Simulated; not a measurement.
All-electron atom: the dubnium ion Db4+ in [Rn] 5f14 6d1.

All-electron calculation, Dirac Kohn-Sham, PBEsol, spin-unpolarised, spherical densities, finite nucleus; open shells fill j = l - 1/2 first; Fermi nuclear charge, rms radius 5.96 fm (estimated from 0.836 A^(1/3) + 0.57 fm). Program: a radial shooting solver on a logarithmic mesh with Libxc functionals.

Energy parts (eV):
part                       energy
total                 -1080487.20
kinetic                1444880.97
electron-nucleus      -2898729.27
Hartree                 389875.07
exchange-correlation    -16513.97

Orbitals (lengths in bohr, moments of r in powers of bohr; r(max) is where P^2 peaks):
| orbital | occ. | eigenvalue (eV) | r(max) | <1/r> | <r^4> |
|---|---|---|---|---|---|
| 1s1/2 | 2 | -161065.7 | 0.006221 | 159.1 | 9.354e-08 |
| 2s1/2 | 2 | -31766.11 | 0.03912 | 41.66 | 0.00001174 |
| 2p1/2 | 2 | -30848.47 | 0.02654 | 41.90 | 6.348e-06 |
| 2p3/2 | 4 | -23280.90 | 0.03735 | 26.61 | 0.00001576 |
| 3s1/2 | 2 | -8374.342 | 0.1116 | 14.85 | 0.0004186 |
| 3p1/2 | 2 | -7936.714 | 0.1021 | 14.81 | 0.0003435 |
| 3p3/2 | 4 | -6134.343 | 0.1233 | 10.74 | 0.0006628 |
| 3d3/2 | 4 | -5447.115 | 0.09369 | 10.65 | 0.0004049 |
| 3d5/2 | 6 | -5115.259 | 0.09903 | 9.960 | 0.0004823 |
| 4s1/2 | 2 | -2323.603 | 0.2471 | 6.356 | 0.008008 |
| 4p1/2 | 2 | -2115.046 | 0.2417 | 6.262 | 0.007844 |
| 4p3/2 | 4 | -1615.113 | 0.2810 | 4.871 | 0.01392 |
| 4d3/2 | 4 | -1287.778 | 0.2672 | 4.702 | 0.01357 |
| 4d5/2 | 6 | -1201.892 | 0.2777 | 4.458 | 0.01569 |
| 4f5/2 | 6 | -770.6359 | 0.2295 | 4.233 | 0.01374 |
| 4f7/2 | 8 | -746.1062 | 0.2339 | 4.141 | 0.01471 |
| 5s1/2 | 2 | -586.5362 | 0.4975 | 2.913 | 0.1239 |
| 5p1/2 | 2 | -497.2034 | 0.5049 | 2.805 | 0.1394 |
| 5p3/2 | 4 | -361.7795 | 0.5815 | 2.264 | 0.2510 |
| 5d3/2 | 4 | -231.3317 | 0.6089 | 2.049 | 0.3637 |
| 5d5/2 | 6 | -211.6058 | 0.6320 | 1.948 | 0.4290 |
| 5f5/2 | 6 | -64.3085 | 0.7159 | 1.491 | 1.577 |
| 5f7/2 | 8 | -60.9485 | 0.7310 | 1.448 | 1.783 |
| 6s1/2 | 2 | -122.5580 | 1.024 | 1.232 | 2.682 |
| 6p1/2 | 2 | -93.9781 | 1.094 | 1.115 | 3.913 |
| 6p3/2 | 4 | -70.5890 | 1.301 | 0.8926 | 8.055 |
| 6d3/2 | 1 | -39.0162 | 1.633 | 0.6642 | 25.92 |
| 6d5/2 | 0 | -37.1137 | 1.713 | 0.6311 | 30.89 |

The highest occupied level is 6d3/2 at -39.016 eV. Summed over all electrons, <r^2> = 44.28 bohr^2, which gives a Langevin (diamagnetic) susceptibility term of -35.1 x 10^-6 cm^3/mol. The density falls to 0.001 e/bohr^3 at r = 3.24 bohr. The electron density at the nucleus is 1.875e+07 e/bohr^3. For comparison, the ionisation energy in NIST's Atomic Spectra Database is 43 eV (theoretical). In exact Kohn-Sham theory the highest level is minus the ionisation energy, but local and semilocal functionals leave it too shallow, through self-interaction and a potential that decays too fast; potentials with the right tail come closer.

Beside tabulated values, note that spin-unpolarised runs miss the spin-polarisation part of the exchange energy of open shells.

Time and hardware: the run behind this needed 0.35 s of wall time on one thread (processor not recorded).
